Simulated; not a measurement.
Results of a calculation; reference values are marked as such.
Fm I, configuration [Rn] 5f12 7s2.

Code: a radial shooting solver on a logarithmic mesh with Libxc functionals. Model: scalar-relativistic Kohn-Sham, LDA (Slater exchange, VWN5 correlation), spin-polarised, spherical densities, finite nucleus; open shells are filled with parallel spins first (spin-orbit coupling, left out, can overturn this in heavy ions); Fermi nuclear charge, rms radius 5.89 fm (estimated from 0.836 A^(1/3) + 0.57 fm); hard spherical wall at 7 bohr.

Energy parts (hartree):
total: -34676.1626
kinetic: 42351.0792
electron-nucleus: -89260.5995
Hartree: 12767.4335
exchange-correlation: -534.0758

Orbitals (lengths in bohr, moments of r in powers of bohr; r(max) is where P^2 peaks):
orbital  occ.  eigenvalue (hartree)      <r^2>    r(max)
1s up       1             -5235.158  0.0002052  0.006926
1s down     1             -5235.158  0.0002052  0.006926
2s up       1             -1011.653   0.003030   0.04228
2s down     1             -1011.652   0.003030   0.04228
2p up       3             -813.6488   0.002845   0.03708
2p down     3             -813.6481   0.002845   0.03708
3s up       1             -261.9961    0.01945    0.1204
3s down     1             -261.9860    0.01945    0.1204
3p up       3             -208.0641    0.02162    0.1253
3p down     3             -208.0535    0.02162    0.1253
3d up       5             -167.0612    0.01815    0.1029
3d down     5             -167.0525    0.01815    0.1029
4s up       1             -69.77053    0.08820    0.2670
4s down     1             -69.76308    0.08821    0.2670
4p up       3             -52.21066     0.1055    0.2896
4p down     3             -52.20373     0.1055    0.2896
4d up       5             -36.60252     0.1141    0.2920
4d down     5             -36.59487     0.1140    0.2920
4f up       7             -20.80568     0.1078    0.2494
4f down     7             -20.79510     0.1078    0.2494
5s up       1             -16.00484     0.3589    0.5428
5s down     1             -15.97401     0.3585    0.5426
5p up       3             -10.35325     0.4644    0.6082
5p down     3             -10.31557     0.4639    0.6079
5d up       5              -5.00518     0.6276    0.6782
5d down     5              -4.96287     0.6272    0.6778
5f up       7              -0.17523      1.575    0.8255
5f down     5              -0.13629      1.632    0.8256
6s up       1              -2.19149      1.751     1.138
6s down     1              -2.15574      1.761     1.140
6p up       3              -0.90357      2.933     1.394
6p down     3              -0.87886      2.972     1.398
6d up       0               0.01374      10.46     2.343
6d down     0               0.02000      10.74     2.402
6f up       0               0.33314      21.10     4.662
6f down     0               0.33426      21.13     4.670
7s up       1              -0.12291      13.03     3.116
7s down     1              -0.11946      13.15     3.140
7p up       0               0.05541      17.96     4.095
7p down     0               0.05761      18.05     4.113

The highest occupied level is 7s down at -3.251 eV. Spin moment in Bohr magnetons: 2. The density falls to 0.001 e/bohr^3 at r = 4.91 bohr. The spin density at the nucleus is -1.80 e/bohr^3 (1s 0.01, 2s -1.97, 3s -8.26, 4s 5.83, 5s -27.97, 6s 25.40, 7s 5.16). The pressure on the wall is 1.41 GPa.

The calculation behind this took 0.34 s of wall time on one thread (processor not recorded).
